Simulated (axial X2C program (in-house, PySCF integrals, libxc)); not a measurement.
## Testing model relations on FrI⁺

A bond curve at the PBE0 level, with spin–orbit coupling, was computed with an axial X2C code built on PySCF integrals (basis Fr dyall-v2z [13s15p10d5f], I dyall-v2z [9s9p7d] (cores contracted in-house)) for the state Ω = 3/2 (⟨Sz⟩ = 0.50, ⟨Lz⟩ = 1.00 at PBE0). Its fit gives Re = 4.0438 Å, ωe = 41.7 cm⁻¹, ωexe = 0.336 cm⁻¹ and αe = 9.264e-05 cm⁻¹; the masses are 223.0197 and 126.9045 u. Two-component means X2C with spin–orbit coupling and atomic mean-field Coulomb and Gaunt terms.

(1) Find the reduced mass, Be and the force constant.

(2) Estimate De from a Morse curve and compare with the computed well depth of 0.206 eV to Fr+ + I.

(3) Where do the fundamental and the first overtone lie?

(4) A Morse curve ties αe to the other constants (Pekeris). How well does that hold?

(5) Estimate the centrifugal constant by the Kratzer relation.

Occupations by symmetry block were frozen at the best pattern of an incomplete PBE0 search. De is counted from the lowest determinant-based energies of the atoms at the same level, without counterpoise correction. Density functionals use the spin component along the axis (collinear). PBE0 can misorder states that lie within some tenths of an eV, so this need not be the ground state of the molecule. The nearest other 2c determinant of the search, Ω = 1/2, lies 0.21 eV up at the distance of the search. The functionals have no current-density term, which raises determinants with orbital currents, atoms included.

## Answers

(1) From the PBE0 values: μ = 80.8810 u. Be = 16.8576/(μ Re²) = 0.01275 cm⁻¹. k = 5.8918×10⁻⁷ μ ωe² = 0.0829 mdyn/Å.

(2) De(Morse) = ωe²/(4ωexe) = 0.160 eV against 0.206 eV computed, a ratio of 0.78. The extrapolation falls short: long-range attraction (ionic or ion–induced dipole) or a change of character along the curve can cause this.

(3) ν(1←0) = ωe − 2ωexe = 41.0 cm⁻¹; ν(2←0) = 2ωe − 6ωexe = 81.4 cm⁻¹.

(4) αe(Morse) = 6Be²/ωe × (√(ωexe/Be) − 1) = 9.664e-05 cm⁻¹; the PBE0 curve gives 9.264e-05 cm⁻¹, a ratio of 1.04.

(5) D = 4Be³/ωe² = 4.76e-09 cm⁻¹.

The run behind this (2 atoms in its input) needed 17 s on one thread of Arm Neoverse N1. The host was shared with other jobs.
